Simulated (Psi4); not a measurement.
C5H15N2Si, charge -1, singlet, at a GFN2-xTB geometry (a state made from the parent by changing its charge) (a gas-phase anion, which may not be bound at this level), with bond 19-7 at 1.3 times its length; HF/STO-3G run with Psi4.

Input for Psi4:
```
memory 2 GB

molecule mol {
-1 1
  C     2.296184   -1.766060   -0.477634
  N     0.919147   -1.411609   -0.348589
  Si    0.367123    0.107680   -0.007128
  C     0.963232    1.600382   -1.088890
  C     0.643553    0.836469    1.787345
  N    -1.380046    0.070996   -0.267206
  C    -2.138662    1.233041    0.054757
  C    -2.048117   -1.128763    0.119652
  H     2.366824   -2.788635   -0.879331
  H     2.873108   -1.112344   -1.158917
  H     2.845069   -1.762582    0.483834
  H     2.028396    1.476363   -1.274342
  H     0.831702    2.581448   -0.635371
  H     0.468779    1.608951   -2.056793
  H     1.704254    0.948939    2.007784
  H     0.234211    0.153893    2.531060
  H     0.174544    1.807507    1.945270
  H    -2.348183    1.330691    1.139596
  H    -1.442508    2.388722   -0.366237
  H    -3.115376    1.210851   -0.457062
  H    -2.293170   -1.149886    1.199289
  H    -2.993946   -1.245386   -0.433038
  H    -1.383623   -1.955479   -0.103926
}

set basis sto-3g
set reference rhf
set guess core

energy('scf')
print_variables()
```

It wrote (shortened):

```
   => Loading Basis Set <=

    Name: STO-3G
    Role: ORBITAL
    Keyword: BASIS

         ---------------------------------------------------------
                                   SCF
               by Justin Turney, Rob Parrish, Andy Simmonett
                          and Daniel G. A. Smith
                              RHF Reference
         ---------------------------------------------------------

  ==> Geometry <==

    Molecular point group: c1
    Full point group: C1

    Geometry (in Angstrom), charge = -1, multiplicity = 1:

       Center              X                  Y                   Z               Mass
    ------------   -----------------  -----------------  -----------------  -----------------
         C            2.293430838003    -1.743642583827    -0.461442814419    12.000000000000
         N            0.916393838003    -1.389191583827    -0.332397814419    14.003074004430
         SI           0.364369838003     0.130097416173     0.009063185581    27.976926534650
         C            0.960478838003     1.622799416173    -1.072698814419    12.000000000000
         C            0.640799838003     0.858886416173     1.803536185581    12.000000000000
         N           -1.382799161997     0.093413416173    -0.251014814419    14.003074004430
         C           -2.141415161997     1.255458416173     0.070948185581    12.000000000000
         C           -2.050870161997    -1.106345583827     0.135843185581    12.000000000000
         H            2.364070838003    -2.766217583827    -0.863139814419     1.007825032230
         H            2.870354838003    -1.089926583827    -1.142725814419     1.007825032230
         H            2.842315838003    -1.740164583827     0.500025185581     1.007825032230
         H            2.025642838003     1.498780416173    -1.258150814419     1.007825032230
         H            0.828948838003     2.603865416173    -0.619179814419     1.007825032230
         H            0.466025838003     1.631368416173    -2.040601814419     1.007825032230
         H            1.701500838003     0.971356416173     2.023975185581     1.007825032230
         H            0.231457838003     0.176310416173     2.547251185581     1.007825032230
         H            0.171790838003     1.829924416173     1.961461185581     1.007825032230
         H           -2.350936161997     1.353108416173     1.155787185581     1.007825032230
         H           -1.445261161997     2.411139416173    -0.350045814419     1.007825032230
         H           -3.118129161997     1.233268416173    -0.440870814419     1.007825032230
         H           -2.295923161997    -1.127468583827     1.215480185581     1.007825032230
         H           -2.996699161997    -1.222968583827    -0.416846814419     1.007825032230
         H           -1.386376161997    -1.933061583827    -0.087734814419     1.007825032230

  Running in c1 symmetry.

  Rotational constants: A =      0.06987  B =      0.04242  C =      0.03542 [cm^-1]
  Rotational constants: A =   2094.56464  B =   1271.59267  C =   1061.96742 [MHz]
  Nuclear repulsion =  494.484327555943139

  Charge       = -1
  Multiplicity = 1
  Electrons    = 74
  Nalpha       = 37
  Nbeta        = 37

  ==> Algorithm <==

  SCF Algorithm Type is DF.
  DIIS enabled.
  MOM disabled.
  Fractional occupation disabled.
  Guess Type is CORE.
  Energy threshold   = 1.00e-06
  Density threshold  = 1.00e-06
  Integral threshold = 1.00e-12

  ==> Primary Basis <==

  Basis Set: STO-3G
    Blend: STO-3G
    Number of shells: 41
    Number of basis functions: 59
    Number of Cartesian functions: 59
    Spherical Harmonics?: true
    Max angular momentum: 1

   => Loading Basis Set <=

    Name: (STO-3G AUX)
    Role: JKFIT
    Keyword: DF_BASIS_SCF

  ==> Integral Setup <==

  SCF_SUBTYPE=INCORE selected. In-core MEM_DF algorithm will be used.
  Using in-core AOs.

  ==> MemDFJK: Density-Fitted J/K Matrices <==

    J tasked:                   Yes
    K tasked:                   Yes
    wK tasked:                   No
    Algorithm:                 Core
    Schwarz Cutoff:           1E-12
    Mask sparsity (%):       2.1258
    Fitting Condition:        1E-10

   => Auxiliary Basis Set <=

  Basis Set: (STO-3G AUX)
    Blend: DEF2-UNIVERSAL-JKFIT
    Number of shells: 303
    Number of basis functions: 927
    Number of Cartesian functions: 1086
    Spherical Harmonics?: true
    Max angular momentum: 4

  Minimum eigenvalue in the overlap matrix is 2.1880493187E-01.
  Reciprocal condition number of the overlap matrix is 8.8881805137E-02.
    Using symmetric orthogonalization.

  ==> Pre-Iterations <==

  SCF Guess: Core (One-Electron) Hamiltonian.

   -------------------------------------------------------
    Irrep   Nso     Nmo     Nalpha   Nbeta   Ndocc  Nsocc
   -------------------------------------------------------
     A         59      59      37      37      37       0
   -------------------------------------------------------
    Total      59      59      37      37      37       0
   -------------------------------------------------------

  ==> Iterations <==

                           Total Energy        Delta E     RMS |[F,P]|

   @DF-RHF iter   1:  -549.86977518822346   -5.49870e+02   4.61667e-02 ADIIS/DIIS
   @DF-RHF iter   2:  -543.62098505799145    6.24879e+00   6.14562e-02 ADIIS/DIIS
   @DF-RHF iter   3:  -570.93705513639145   -2.73161e+01   5.05628e-02 ADIIS/DIIS
   @DF-RHF iter   4:  -584.24384308416575   -1.33068e+01   3.35753e-02 ADIIS/DIIS
   @DF-RHF iter   5:  -588.51662573912824   -4.27278e+00   6.98498e-03 ADIIS/DIIS
   @DF-RHF iter   6:  -588.60217421045104   -8.55485e-02   4.00495e-03 ADIIS/DIIS
   @DF-RHF iter   7:  -588.63240743580400   -3.02332e-02   2.10770e-03 ADIIS/DIIS
   @DF-RHF iter   8:  -588.64367387262291   -1.12664e-02   8.43435e-04 ADIIS/DIIS
   @DF-RHF iter   9:  -588.64562686447209   -1.95299e-03   1.44653e-04 ADIIS/DIIS
   @DF-RHF iter  10:  -588.64569159083806   -6.47264e-05   4.04829e-05 DIIS
   @DF-RHF iter  11:  -588.64569641574008   -4.82490e-06   9.00702e-06 DIIS
   @DF-RHF iter  12:  -588.64569667074841   -2.55008e-07   2.09782e-06 DIIS
   @DF-RHF iter  13:  -588.64569668357206   -1.28236e-08   3.07399e-07 DIIS
  Energy and wave function converged.

  ==> Post-Iterations <==

    Orbital Energies [Eh]
    ---------------------

    Doubly Occupied:

       1A    -67.781442     2A    -15.064716     3A    -14.794456
       4A    -10.920188     5A    -10.894659     6A    -10.824498
       7A    -10.783392     8A    -10.781328     9A     -5.755238
      10A     -3.781225    11A     -3.780362    12A     -3.779845
      13A     -0.962836    14A     -0.780427    15A     -0.733264
      16A     -0.716015    17A     -0.694084    18A     -0.625673
      19A     -0.568246    20A     -0.437666    21A     -0.407879
      22A     -0.387014    23A     -0.355145    24A     -0.350501
      25A     -0.340864    26A     -0.326598    27A     -0.325002
      28A     -0.321238    29A     -0.309175    30A     -0.307385
      31A     -0.255155    32A     -0.212781    33A     -0.186097
      34A     -0.171057    35A     -0.084261    36A      0.039990
      37A      0.067313

    Virtual:

      38A      0.592000    39A      0.703488    40A      0.717967
      41A      0.737192    42A      0.806861    43A      0.812636
      44A      0.842915    45A      0.865379    46A      0.873266
      47A      0.892137    48A      0.901480    49A      0.913751
      50A      0.922650    51A      0.923724    52A      0.929152
      53A      0.939175    54A      0.943858    55A      0.954397
      56A      0.972603    57A      0.987341    58A      1.036262
      59A      1.165212

    Final Occupation by Irrep:
              A
    DOCC [    37 ]
    NA   [    37 ]
    NB   [    37 ]

  @DF-RHF Final Energy:  -588.64569668357206

   => Energetics <=

    Nuclear Repulsion Energy =            494.4843275559431390
    One-Electron Energy =               -1808.8751187840341572
    Two-Electron Energy =                 725.7450945445190200
    Total Energy =                       -588.6456966835720550

Computation Completed

Properties will be evaluated at   0.000000,   0.000000,   0.000000 [a0]

Properties computed using the SCF density matrix

 Multipole Moments:

 ------------------------------------------------------------------------------------
     Multipole            Electronic (a.u.)      Nuclear  (a.u.)        Total (a.u.)
 ------------------------------------------------------------------------------------

 L = 1.  Multiply by 2.5417464519 to convert [e a0] to [Debye]
 Dipole X            :         -0.9701195           -0.0762142           -1.0463337
 Dipole Y            :         -2.4304967            3.5964651            1.1659685
 Dipole Z            :         -1.5430867            2.0499665            0.5068798
 Magnitude           :                                                    1.6465794

 ------------------------------------------------------------------------------------

  Variable Map:
  ----------------------------------------------------------------------------
  "CURRENT ENERGY"           =>    -588.645696683572
  "CURRENT REFERENCE ENERGY" =>    -588.645696683572
  "DD SOLVATION ENERGY"      =>       0.000000000000
  "HF KINETIC ENERGY"        =>     583.595694505488
  "HF POTENTIAL ENERGY"      =>   -1172.241391189060
  "HF TOTAL ENERGY"          =>    -588.645696683572
  "HF VIRIAL RATIO"          =>       2.008653254686
  "NUCLEAR REPULSION ENERGY" =>     494.484327555943
  "ONE-ELECTRON ENERGY"      =>   -1808.875118784034
  "PCM POLARIZATION ENERGY"  =>       0.000000000000
  "PE ENERGY"                =>       0.000000000000
  "SCF ITERATION ENERGY"     =>    -588.645696683572
  "SCF ITERATIONS"           =>      13.000000000000
  "SCF TOTAL ENERGY"         =>    -588.645696683572
  "TWO-ELECTRON ENERGY"      =>     725.745094544519

  Array Variable Map:
  ----------------------------------------------------------------------------
  "CURRENT DIPOLE"           =>      -1.046333744599 ... 0.506879759508 1 by 3
  "SCF DIPOLE"               =>      -1.046333744599 ... 0.506879759508 1 by 3
  "SCF TOTAL ENERGIES"       =>    -549.869775188223 ... -588.645696683572 1 by 13
```
